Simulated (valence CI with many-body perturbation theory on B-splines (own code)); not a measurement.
## Ladder of approximations for Th²⁷⁺

Computed by valence CI with perturbative core correlation (CI+MBPT): three valence electrons over a frozen Dirac-Fock core [Kr] 4d10 4f14, radial functions for each j: 11 s, 11 p, 9 d, 7 f, 5 g, 2 h, 1 i, with the one-electron correlation potential Σ1 (screened to all orders), the two-electron term Σ2, the three-electron term Σ3, Breit, model QED; selected single and double excitations, second order for the rest (own B-spline code, finite nucleus).

The last digits are not significant, and no measured levels were compared; by estimate large intervals hold to a few tenths of a per cent, small ones and those within an open d or f shell to about a per cent. The list stops below the first excitations out of the core.

Each rung adds one term. CI alone is the Dirac-Coulomb CI over the frozen core; QED comes last and gives the full result, which names the levels. Energies are above (5s^2 5p1/2) J=1/2 on the same rung, in eV.

Levels are named by their leading jj configuration (3d3/2^4 stands for four electrons in 3d with j = 3/2), which in mixed levels can hold well under half, so a name can repeat and another be missing. Letters in brackets count levels of one name in rising energy.

```json
{"Level": "(5s^2 5p3/2) J=3/2", "CI alone": "60.47", "Σ1": "+0.640", "Σ2": "+0.235", "Σ3": "+0.003", "Breit": "-0.655", "QED": "+0.036", "Full": "60.73"}
{"Level": "(5s 5p1/2^2) J=1/2", "CI alone": "62.41", "Σ1": "+0.068", "Σ2": "+0.258", "Σ3": "+0.001", "Breit": "+0.449", "QED": "-0.644", "Full": "62.54"}
{"Level": "(5s 5p1/2 5p3/2) J=3/2 [a]", "CI alone": "114.67", "Σ1": "+0.687", "Σ2": "+1.093", "Σ3": "+0.013", "Breit": "-0.199", "QED": "-0.606", "Full": "115.66"}
{"Level": "(5s 5p1/2 5p3/2) J=5/2", "CI alone": "119.99", "Σ1": "+0.701", "Σ2": "+0.716", "Σ3": "+0.008", "Breit": "-0.221", "QED": "-0.602", "Full": "120.59"}
{"Level": "(5s 5p1/2 5p3/2) J=3/2 [b]", "CI alone": "127.21", "Σ1": "+0.717", "Σ2": "-0.020", "Σ3": "+0.001", "Breit": "-0.223", "QED": "-0.593", "Full": "127.09"}
{"Level": "(5s 5p1/2 5p3/2) J=1/2", "CI alone": "128.77", "Σ1": "+0.701", "Σ2": "-0.628", "Σ3": "+0.002", "Breit": "-0.198", "QED": "-0.604", "Full": "128.05"}
```

The middle columns are the shifts that each term adds.

(1) How does the ionisation energy move along the ladder, and which term matters most?

Answers

(1) CI alone 849.89, + Σ1 852.85, + Σ2 853.14, + Σ3 853.11, + Breit 851.82, + QED 851.78 eV. The largest step is Σ1, 2.96 eV. NIST lists 870 ± 40 eV (theoretical).

Run time: the calculation behind this took 1.8 min on one thread of Intel Xeon Platinum 8375C (Ice Lake). The host was shared with other jobs, which can slow a run.
